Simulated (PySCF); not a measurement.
An excited-state job on `C=C/C=C/CCC=C`.

Computed with TDDFT PBE0/def2-SVPD, vertical, gas phase, core orbitals frozen in the response (PySCF 2.14.0, density-fitted response routines). Geometry: GFN2-xTB. The input is one job of a driver script: a line of settings, then coordinates in Å.

Command:
```bash
OMP_NUM_THREADS=1 python probes_run.py task.json out
```

Input:
```
{"job": {"kind": "uv", "xc": "PBE0", "basis": "def2-SVPD", "nstates": 6, "ntriplets": 2}, "charge": 0, "multiplicity": 1}
C     -3.402906    -2.059277     0.271611
C     -2.712489    -0.936529     0.102124
C     -1.386417    -0.882699    -0.468719
C     -0.711500     0.250170    -0.657566
C      0.659751     0.345649    -1.236491
C      1.646634     0.989330    -0.246307
C      1.879292     0.102790     0.934629
C      3.058099    -0.375765     1.283922
H     -3.002169    -3.016869    -0.017844
H     -4.389968    -2.063620     0.700758
H     -3.140164     0.012761     0.399357
H     -0.944450    -1.830193    -0.750248
H     -1.160583     1.193786    -0.370555
H      1.022464    -0.645096    -1.517301
H      0.623963     0.965334    -2.138094
H      2.593014     1.188413    -0.752471
H      1.231286     1.943347     0.091909
H      0.991955    -0.151648     1.500173
H      3.952525    -0.136963     0.730846
H      3.186516    -1.019666     2.137229
```

Estimate the output.

```
coarse grid: 16128 points
cycle   1  E = -311.3133788189  dE =  8.193e-01  |g| = 4.161e-01  |ddm| = 7.557e+00
cycle   2  E = -311.3183266624  dE = -4.948e-03  |g| = 4.070e-01  |ddm| = 1.900e+00
cycle   3  E = -311.3648241158  dE = -4.650e-02  |g| = 3.573e-02  |ddm| = 8.367e-01
cycle   4  E = -311.3648817460  dE = -5.763e-05  |g| = 3.325e-02  |ddm| = 1.382e-01
cycle   5  E = -311.3651615640  dE = -2.798e-04  |g| = 6.178e-03  |ddm| = 6.801e-02
cycle   6  E = -311.3651707772  dE = -9.213e-06  |g| = 1.884e-03  |ddm| = 1.886e-02
final grid: 154128 points
cycle   7  E = -311.4143770319  dE = -5.245e-05  |g| = 9.414e-03  |ddm| = 2.332e-01
cycle   8  E = -311.4143615532  dE =  1.548e-05  |g| = 1.200e-02  |ddm| = 4.300e-02
cycle   9  E = -311.4144003841  dE = -3.883e-05  |g| = 2.670e-03  |ddm| = 2.377e-02
cycle  10  E = -311.4144023306  dE = -1.946e-06  |g| = 2.214e-04  |ddm| = 4.738e-03
cycle  11  E = -311.4144023387  dE = -8.126e-09  |g| = 1.391e-04  |ddm| = 8.628e-04
cycle  12  E = -311.4144023434  dE = -4.661e-09  |g| = 4.116e-05  |ddm| = 3.345e-04
cycle  13  E = -311.4144023438  dE = -4.266e-10  |g| = 7.810e-06  |ddm| = 1.087e-04
converged SCF energy = -311.4144023438

Static polarisability (au): isotropic 105.210, principal 75.495 93.268 146.866

Singlet excitations
state   eV       nm        f      main configurations
  1   5.6149    220.8   0.72635   H->L 0.88
  2   5.9929    206.9   0.00186   H->L+1 0.64, H-1->L 0.35
  3   6.0629    204.5   0.14809   H-1->L 0.56, H->L+1 0.32, H->L 0.09
  4   6.5217    190.1   0.00084   H->L+3 0.58, H->L+2 0.37
  5   6.6376    186.8   0.00440   H->L+4 0.45, H->L+3 0.27, H->L+2 0.22
  6   6.8206    181.8   0.00189   H->L+4 0.44, H->L+2 0.24, H->L+5 0.11

Triplet excitations (Tamm-Dancoff, eV): 3.1655 4.4536
```

The SCF starts on a coarse grid where the log names one; the energy can jump when the final grid takes over, and dE then counts from the start density on the new grid. H and L stand for HOMO and LUMO; the number after each pair is its weight.

Which computed singlet has the largest oscillator strength, and what do all of them sum to?

State 1 at 5.61 eV (221 nm), f = 0.726; the 6 states sum to 0.883.

Give the mean polarisability as a volume in Å³, and the ratio of the largest to the smallest principal value.

105.210 au × 0.148185 = 15.59 Å³; 146.866/75.495 = 1.95.

Main results: HOMO -6.54 eV, LUMO -0.70 eV; lowest singlet 5.61 eV; lowest triplet 3.17 eV (Tamm–Dancoff); mean polarisability 105.2 au.

Estimate the wall time. Hardware: one thread, Intel Xeon Platinum 8488C (x86_64), no GPU, shared host with 96 logical CPUs at a one-minute load of 30. And the peak memory of the process?

About 45 s, with 1.1 GiB resident at the peak, the Python interpreter and its libraries included.

One conformer stands for the species.
Labels such as C1 count atoms from 1, the log's own numbers from 0.
